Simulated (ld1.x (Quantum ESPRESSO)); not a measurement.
Building the PAW potential for Sb (Z = 51) (LDA (PZ), scalar-relativistic).

- Element: Sb
- Generator: ld1.x (Quantum ESPRESSO) 7.5
- Type: PAW
- Functional: LDA (PZ)
- Relativity: scalar-relativistic
- Frozen core: [Ar] 3d10
- Valence charge: 23
- Reference configuration: 4s2 4p6 4d10 5s2 5p3
- Partial waves: 4s (bound): rcut 1.30, rcutus 1.40 bohr; 5s (bound): rcut 1.30, rcutus 1.40 bohr; 4p (bound): rcut 1.10, rcutus 1.25 bohr; 5p (bound): rcut 1.10, rcutus 1.25 bohr; 4d (bound): rc 0.40 bohr; 4d channel at -2.05 Ry: rc 0.40 bohr
- Local potential: all-electron potential smoothed inside 0.45 bohr (lloc = -1)
- Core correction: a·sin(br)/r model core, default radius (ld1.x builds one for every PAW set, though the input has nlcc=.false.)
- Augmentation charge: PSQ, inside the norm-conserving radii

All-electron outer shells of the reference configuration (LDA (PZ), scalar-relativistic, ld1.x):

| shell | level (eV) | outermost node (bohr) | outermost maximum (bohr) |
| --- | --- | --- | --- |
| 3p | -749.96 | 0.13 | 0.30 |
| 3d | -516.13 | – | 0.24 |
| 4s | -148.49 | 0.39 | 0.73 |
| 4p | -101.60 | 0.39 | 0.76 |
| 4d | -33.55 | 0.38 | 0.84 |
| 5s | -13.09 | 0.95 | 1.88 |
| 5p | -5.00 | 1.04 | 2.32 |

Problem. Does the generator finish with these settings?

Solution. No. ld1.x (Quantum ESPRESSO) 7.5 stopped with "invmat: error in DGETRF": a PAW channel has rcut = rcutus, so it is not pseudised and its block of the matrix B = ⟨φ|χ⟩ is zero.

Time and hardware: the run behind this lasted 0.14 s of wall time on one thread (processor not recorded).
